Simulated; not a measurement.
Species: Ra4+. Configuration: [Hg] 6p4 (the NIST ground configuration).

Method: non-relativistic Kohn-Sham, PBEsol, spin-unpolarised, spherical densities, point nucleus; relativity is left out, which matters for an element this heavy; computed with a radial shooting solver on a logarithmic mesh with Libxc functionals.

Energy parts (eV):
total: -628307.51
kinetic: 628164.12
electron-nucleus: -1488686.49
Hartree: 243075.12
exchange-correlation: -10860.26

Orbitals (lengths in bohr, moments of r in powers of bohr):
| orbital | occ. | eigenvalue (eV) | <r> |
|---|---|---|---|
| 1s | 2 | -91573.34 | 0.01719 |
| 2s | 2 | -15744.03 | 0.07209 |
| 2p | 6 | -15208.18 | 0.06082 |
| 3s | 2 | -3918.269 | 0.1802 |
| 3p | 6 | -3658.750 | 0.1711 |
| 3d | 10 | -3173.641 | 0.1485 |
| 4s | 2 | -976.2876 | 0.3882 |
| 4p | 6 | -858.8068 | 0.3887 |
| 4d | 10 | -640.4250 | 0.3874 |
| 4f | 14 | -340.0825 | 0.3805 |
| 5s | 2 | -230.0421 | 0.8199 |
| 5p | 6 | -186.6067 | 0.8615 |
| 5d | 10 | -112.1357 | 0.9807 |
| 5f | 0 | -34.3206 | 1.547 |
| 6s | 2 | -61.3830 | 1.802 |
| 6p | 4 | -49.0496 | 1.991 |
| 7s | 0 | -25.0326 | 3.593 |

The highest occupied level is 6p at -49.050 eV. The density falls to 0.001 e/bohr^3 at r = 3.64 bohr.

Cost: the calculation behind this took 0.14 s on one thread (processor not recorded).
